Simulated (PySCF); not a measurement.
The PySCF input:
```python
from pyscf import gto, scf, dft

mol = gto.Mole()
mol.atom = '''
    O    -0.000000   -0.000000   -2.002486
    B    -0.000000   -0.000000   -0.838130
    B     0.000000    0.000000    0.838130
    O     0.000000    0.000000    2.002486
'''
mol.basis = 'def2-svp'
mol.charge = 2
mol.spin = 2
mol.verbose = 4
mol.build()

mf = dft.ROKS(mol)
mf.xc = 'pbe0'
mf.kernel()
```

Problem. What does this run give for the nuclear repulsion energy, <S^2>, total energy, number of basis functions?

Solution. 
```json
{
 "nuclear_repulsion_energy": "67.6102 Eh",
 "<S^2>": "2.000",
 "total_energy": "-198.537589 Ha",
 "number_of_basis_functions": "56"
}
```

These values belong to the state on which the SCF converged, which isn't shown to be the lowest.
